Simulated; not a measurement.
Input (wB97M-V/def2-TZVPD):

Input:
```yaml
crystal:
  periodic: [false, false, false]
  atoms:
    - {symbol: O, position_ang: [1.13736079, -0.02253897, -0.15269099]}
    - {symbol: Si, position_ang: [-0.41275669, 0.00817956, 0.05541270]}
    - {symbol: H, position_ang: [-1.11644648, 1.35398731, -0.12016426]}
    - {symbol: H, position_ang: [-0.94388921, -0.41235085, 1.42590805]}
    - {symbol: H, position_ang: [-1.25995700, -0.87583855, -0.85999361]}
basis:
  gaussian:
    orbitals: def2-TZVPD
hamiltonian:
  xc: {name: wB97M-V}
total_charge: -1
output: {forces: true}
```

End of the output:

```
integrals: 0.04 GiB planned
621 factors; their error is unknown
integrals: 0.07 GiB planned
230 factors; integrals over basis functions are off by at most 2.2e-5 eV
mean field: 0.40 GiB planned
mean field evaluation 1: about -9974.0840 eV, gradient 1.7e1 eV
mean field evaluation 2: about -9974.1062 eV, gradient 2.1e1 eV
mean field evaluation 4: about -9974.7866 eV, gradient 7.8e-1 eV
mean field evaluation 8: about -9974.7974 eV, gradient 8.2e-2 eV
mean field evaluation 16: about -9974.7975 eV, gradient 4.4e-6 eV
mean field -9974.79745747 eV, -366.5670454015 hartree, gradient 4.4e-6 eV, S^2 0.000000; 0 other end points of the search recorded, 0 dependent functions left out
the calculation of the forces begins
reference -9974.79750969 eV, -366.5670473205 hartree; 13, 13 occupied and 97, 97 virtual orbitals, 621 factors
Total energy: -9974.79750969 eV, -366.5670473205 hartree
Atom 0 at     1.137361    -0.022539    -0.152691 Å, force     0.023124    -0.000454    -0.003117 eV/Å
Atom 1 at    -0.412757     0.008180     0.055413 Å, force    -0.240258     0.004739     0.032322 eV/Å
Atom 2 at    -1.116446     1.353987    -0.120164 Å, force     0.072856    -0.067835     0.003661 eV/Å
Atom 3 at    -0.943889    -0.412351     1.425908 Å, force     0.064267     0.020220    -0.073410 eV/Å
Atom 4 at    -1.259957    -0.875839    -0.859994 Å, force     0.080011     0.043330     0.040545 eV/Å
Dipole moment:    -0.379951     0.007527     0.051015 e Å
```
